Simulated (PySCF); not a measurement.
C5H7FO3 (SMILES C=C(F)C(=O)OCOC), singlet, at a GFN2-xTB geometry.

Input for PySCF:
```python
from pyscf import gto, scf, dft

mol = gto.M(
    atom='''
C     3.305830    0.113454   -0.010999
C     2.062358    0.005672   -0.455939
F     1.800019   -0.195392   -1.756180
C     0.865820    0.095842    0.425164
O     0.930204    0.273261    1.616149
O    -0.269430   -0.041419   -0.255789
C    -1.454605    0.030216    0.500590
O    -2.500118   -0.158171   -0.386374
C    -3.759904   -0.102594    0.240305
H     3.475007    0.274255    1.037505
H     4.150617    0.044083   -0.672470
H    -1.512491    1.016795    1.000236
H    -1.436619   -0.749364    1.286869
H    -3.858808   -0.884402    1.002436
H    -4.493584   -0.261521   -0.545771
H    -3.926538    0.873783    0.710200
''',
    basis='sto-3g',
    charge=0,
    spin=0,
    verbose=4,
)

mf = dft.RKS(mol)
mf.xc = 'revpbe'
mf.kernel()
```

Problem. What does this run give for the dipole moment, Mulliken (on the basis functions themselves) charges in atom order, nuclear repulsion energy, number of basis functions?

Solution. 
```
Property                                                                                                                                                                                                                 Result
------------------------------------------------------------------  -----------------------------------------------------------------------------------------------------------------------------------------------------------
dipole moment                                                                                                                                                                                                            1.51 D
Mulliken (on the basis functions themselves) charges in atom order  C1 -0.20, C2 0.07, F3 -0.03, C4 0.20, O5 -0.21, O6 -0.16, C7 0.06, O8 -0.19, C9 -0.13, H10 0.10, H11 0.09, H12 0.08, H13 0.08, H14 0.08, H15 0.10, H16 0.08
nuclear repulsion energy                                                                                                                                                                                            455.7889 Eh
number of basis functions                                                                                                                                                                                                    52
```

Problem. Roughly what does it cost on one core?

Solution. around 14 core-seconds (rough).
